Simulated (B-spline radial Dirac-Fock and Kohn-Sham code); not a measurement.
# Binding energies of Th⁺ in different valence configurations

The computed values come from an atomic code on a B-spline grid: relaxed Dirac-Fock hole states (ΔSCF) with Breit and QED corrections and a finite nucleus. Electron correlation is not included.

Reference: the tabulated ground configuration [Rn] 6d1 7s2, with 2p3/2 16317.2 eV, 4p1/2 1194.6 eV, 4d5/2 698.3 eV, 4f5/2 361.8 eV, 5s 315.4 eV, 6p3/2 33.07 eV, Kα1 93342.2 eV, Kβ1 105588.6 eV, Lα1 12965.7 eV, Lβ2 15618.9 eV.

Question: One of these configurations gives the following shifts from the reference, in eV: average energy +0.23, 2p3/2 -1.96, 4p1/2 -1.92, 4d5/2 -1.90, 4f5/2 -1.90, 5s -1.95, 6p3/2 -1.31, Kα1 +0.09, Kβ1 +0.07, Lα1 -0.02, Lβ2 -0.06. Which?
A. [Rn] 5f1 6d1 7s1
B. [Rn] 7s2 7p1
C. [Rn] 6d2 7s1
D. [Rn] 6d3

Answer: C. The others give [Rn] 5f1 6d1 7s1: 2p3/2 -7.01; [Rn] 7s2 7p1: 2p3/2 +3.17; [Rn] 6d3: 2p3/2 -3.75.
